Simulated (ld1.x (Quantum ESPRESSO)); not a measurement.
lawrencium (Lr): PAW pseudisation with PBEsol, scalar-relativistic reference atom.

- Element: Lr
- Generator: ld1.x (Quantum ESPRESSO) 7.5
- Type: PAW
- Functional: PBEsol
- Relativity: scalar-relativistic
- Frozen core: [Xe] 4f14 5d10 5f14
- Valence charge: 11
- Reference configuration: 6s2 6p6 6d1 7s1 7p0 (charge +1)
- Partial waves: 6s (bound): rcut 1.90, rcutus 2.35 bohr; 7s (bound): rcut 1.90, rcutus 2.35 bohr; 6p (bound): rcut 2.15, rcutus 2.75 bohr; 7p (bound, empty): rcut 2.15, rcutus 2.75 bohr; 6d (bound): rcut 2.65, rcutus 3.45 bohr; 6d channel at 2.1 Ry: rcut 2.65, rcutus 3.45 bohr
- Local potential: all-electron potential smoothed inside 2.35 bohr (lloc = -1)
- Core correction: Bessel-smoothed model core, default radius (core density twice the valence density)
- Augmentation charge: PSQ, inside the norm-conserving radii

(1) Is the overlap operator S = 1 + Σ q|β⟩⟨β| positive definite (Bessel basis up to 400 Ry)?

Results:

(1) No: its lowest eigenvalue is -4.461, in the p channel, so the generalised eigenproblem breaks down once the basis is large enough.

Its largest configuration-test error is -26 meV (6s2 6p6 6d1 7s0 7p0). Test run stopped at test 4 of 7 (negative rho), 1 before it not solved. Not counted: 6s2 6p6 6d0 7s0 7p0 (solver errors, printed error -549 eV).

The ghost test of this file was not conclusive. Its overlap operator is not positive definite in a basis up to 400 Ry (lowest eigenvalue s -0.09, p -4.46), so the file is unfit for use: the generalised eigenproblem breaks down once the basis is large enough, and its test numbers describe a broken file.

Time and hardware: the calculation behind this took 2.5 s of wall time on one thread (processor not recorded).
